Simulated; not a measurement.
Program: an electronic-structure code.

Input file:

```yaml
accuracy: low
crystal:
  lattice:
    - [6.265827, 0.0, 0.0]
    - [0.0, 6.265827, 0.0]
    - [0.0, 0.0, 6.265827]
  atoms:
    - { symbol: O, position: [0.13835936, 0.48889878, 0.2620528] }
    - { symbol: H, position: [0.06128629, 0.62377055, 0.27789172] }
    - { symbol: H, position: [0.29830651, 0.4921993, 0.28618502] }
    - { symbol: O, position: [0.80237994, 0.77919391, 0.32000105] }
    - { symbol: H, position: [0.73447472, 0.67916028, 0.42263242] }
    - { symbol: H, position: [0.72865401, 0.77074658, 0.16999241] }
    - { symbol: O, position: [0.14020233, 0.49516401, 0.61589591] }
    - { symbol: H, position: [0.21704199, 0.34771947, 0.59433736] }
    - { symbol: H, position: [-0.03075729, 0.43770229, 0.61721422] }
    - { symbol: O, position: [0.54125284, 0.40304571, 0.21677722] }
    - { symbol: H, position: [0.49712616, 0.27586306, 0.13536797] }
    - { symbol: H, position: [0.65574951, 0.37125295, 0.30827528] }
    - { symbol: O, position: [0.25388851, 0.04885584, 0.58444697] }
    - { symbol: H, position: [0.40439321, 0.02067808, 0.57005411] }
    - { symbol: H, position: [0.20187575, 0.05728348, 0.44075175] }
    - { symbol: O, position: [0.80665052, 0.98226512, 0.92821436] }
    - { symbol: H, position: [0.74072113, 1.09352516, 0.83770907] }
    - { symbol: H, position: [0.79809875, 0.85831214, 0.8399645] }
    - { symbol: Zn, position: [0.18298806, 0.02888966, 0.05024656] }
    - { symbol: Cl, position: [0.70568489, 0.37219227, 0.65525812] }
    - { symbol: Cl, position: [0.15180778, 0.49025721, 0.93015891] }
basis:
  ecutwfc: 420.0
kpoints:
  mp_grid: { grid: [1, 1, 1] }
hamiltonian:
  xc: pbe
  dispersion: d3bj
scf:
  occupations: { method: fermi_dirac, width: 0.05 }
  lower_state_search: "off"
  max_iter: 80
md:
  timestep: 1.5
  n_steps: 25
  ensemble: nve
  temperature: 350.0
  initial_velocities: maxwell_boltzmann
  seed: 882929
  temperature_schedule: [{ n_steps: 10, end_temperature: 100.0 }]
```

Launched with:

```bash
$ dft run input.yaml --threads 1 --pin off --max-ram 3072MiB --backend cpu --events-out ev --progress --plain --runs-dir out
```

What does the program answer?

The input was rejected before any iteration.

```
Error: invalid value for `md.temperature_schedule`: only applies to ensemble: nvt_langevin, nvt_nose_hoover or npt_langevin, whose set-point it moves — drop it or switch ensemble
```

Cost: the PBE-D3(BJ) dynamics run behind this (21 atoms in its input) lasted 0.07 s of wall time on one thread of Arm Neoverse V2, with a peak memory of 0.093 GiB. The host was shared, and the program was a development build.
